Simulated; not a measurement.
Mulliken charges of CH$_{4}$ClNSi (`C=N[SiH2]Cl`) from B3LYP/def2-TZVPP (PBE0-D4/def2-TZVP geometry).

```json
{"atom": "C1", "x (Å)": "-0.405", "y (Å)": "1.468", "z (Å)": "-0.039", "charge (e)": "-0.066"}
{"atom": "N2", "x (Å)": "0.420", "y (Å)": "0.645", "z (Å)": "0.433", "charge (e)": "-0.276"}
{"atom": "Si3", "x (Å)": "0.494", "y (Å)": "-1.054", "z (Å)": "0.160", "charge (e)": "0.529"}
{"atom": "Cl4", "x (Å)": "-0.986", "y (Å)": "-1.738", "z (Å)": "-1.109", "charge (e)": "-0.272"}
{"atom": "H5", "x (Å)": "-1.223", "y (Å)": "1.192", "z (Å)": "-0.720", "charge (e)": "0.093"}
{"atom": "H6", "x (Å)": "-0.333", "y (Å)": "2.529", "z (Å)": "0.223", "charge (e)": "0.111"}
{"atom": "H7", "x (Å)": "1.799", "y (Å)": "-1.363", "z (Å)": "-0.462", "charge (e)": "-0.059"}
{"atom": "H8", "x (Å)": "0.325", "y (Å)": "-1.737", "z (Å)": "1.459", "charge (e)": "-0.059"}
```

Q: By hand: the dipole of these point charges (1 e Å = 4.8032 D).

A: Σ q r = (0.164, 0.215, 0.168) e Å, of length 0.318 e Å = 1.53 D.

Q: How does the dipole of the full density compare? (Estimate.)

A: The calculation gave: (-0.060, 0.235, 0.000) e Å, 1.16 D; the point charges give 1.32 times that, at 58° from its direction.

Point charges leave out the atoms' own dipoles, such as those of lone pairs, and Mulliken's split depends on the basis, so the two needn't agree.

B3LYP here is the variant with VWN-RPA as its local correlation; programs differ in this.

Wall-clock times of runs on this molecule (8 atoms): PBE0-D4/def2-TZVPP single point, 3.5 s; PBE0-D4/def2-TZVP relaxation, 37 s; PBE0-D4/def2-TZVP vibrational analysis, 2 min. They ran on 2 threads of Arm Neoverse V1. The hosts were shared with other jobs. The program was a development build.
